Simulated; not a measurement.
Reactions of H7N3OSi (`N[Si](N)(N)O`).

Calculated with an electronic-structure code (gas phase, PBE0-D4/def2-TZVP geometries, no zero-point term in ΔE). CCSD(T)/CBS adds triple-zeta CCSD(T) − MP2 to the extrapolated MP2 energy (def2 sets, frozen cores). This one scheme is used for every species. DFT in def2-TZVPP. For Ge, Se outer-core shells are correlated without core-valence functions, which leaves a few kJ/mol of doubt a bond. Scalar relativity is left out up to krypton. Each species was taken in one conformer, which may not be the lowest.

```csv
reaction,CCSD(T)/CBS(def2) (kJ/mol)
`N[Si](N)(N)O` + `CC=S` → `N[SiH](N)N` + `CC(O)=S`,120
`N[Si](N)(N)O` + H–F → `N[Si](N)(N)F` + H₂O,-44
`N[Si](N)(N)O` + `C=C[SiH](C)S` → `C=C[Si](N)(N)O` + `C[SiH](N)S`,14
`N[Si](N)(N)O` + `C=C(Cl)O[SiH3]` → `N[Si](N)(O)O[SiH3]` + `C=C(N)Cl`,-88
`N[Si](N)(N)O` → `NN` + `N[Si]O`,?
`N[Si](N)(N)O` + NH₃ → `N[Si](N)(N)N` + H₂O,55
`N[Si](N)(N)O` + `C=CC(N)=O` → `C=C[Si](N)(N)O` + `NC(N)=O`,?
`N[Si](N)(N)O` + SiH₄ → `N[Si](N)(O)[SiH3]` + NH₃,80
`N[Si](N)(N)O` + `Cl[SiH2][SeH]` → `N[Si](N)(N)Cl` + `O[SiH2][SeH]`,?
`N[Si](N)(N)O` + `[F][Ge][Cl]` → `N[Si](N)(O)F` + `[NH2][Ge][Cl]`,-60
```

Q: Fill in the missing values. (Estimate.)

A: Computed: `N[Si](N)(N)O` → `NN` + `N[Si]O`: +457.9 kJ/mol; `N[Si](N)(N)O` + `C=CC(N)=O` → `C=C[Si](N)(N)O` + `NC(N)=O`: +54.5 kJ/mol; `N[Si](N)(N)O` + `Cl[SiH2][SeH]` → `N[Si](N)(N)Cl` + `O[SiH2][SeH]`: +3.5 kJ/mol.

Largest T1 diagnostic: 0.017, for `CC(O)=S`.

Wall times of runs on species here (2 to 14 atoms): PBE0-D4/def2-TZVPP single point (27 runs), 0.15 to 7 s each on 2 to 4 threads, plus one NVIDIA H100 GPU for 3 of the runs; PBE0-D4/def2-TZVP vibrational analysis (22 runs), 0.8 s to 6.3 min each on 2 to 4 threads. They ran on various AMD EPYC and Arm Neoverse processors (where recorded). Some hosts and some GPUs were shared, and the program was a development build.
